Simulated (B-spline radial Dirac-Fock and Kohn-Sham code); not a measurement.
X-ray scattering factor of Pa⁷⁸⁺

System: protactinium as Pa⁷⁸⁺ in the configuration 1s2 2s2 2p6 3s2 3p1.

Calculated with a radial finite-basis atomic code, using configuration-average Dirac-Fock orbitals. f₀ is the Fourier transform of the spherical electron density, S the Waller-Hartree incoherent function, and s = sin θ/λ.

```
s (Å⁻¹)      f₀      S
      0  13.000  0.000
   0.05  12.998  0.003
   0.07  12.997  0.005
   0.09  12.994  0.008
   0.11  12.991  0.012
   0.14  12.986  0.020
   0.17  12.980  0.030
   0.22  12.966  0.049
   0.28  12.945  0.080
   0.35  12.914  0.124
   0.45  12.859  0.203
   0.57  12.775  0.322
   0.72  12.645  0.504
   0.91  12.442  0.779
   1.16  12.119  1.202
   1.46  11.661  1.766
   1.85  10.988  2.526
   2.35  10.067  3.448
   2.98   8.934  4.445
   3.77   7.691  5.463
   4.78   6.438  6.561
   6.06   5.222  7.766
   7.68   3.990  9.015
```

f₀ starts at the number of electrons, 13, and has fallen to half at s ≈ 4.73 Å⁻¹. The sum of ⟨r²⟩ over the electrons is 0.09570 bohr².
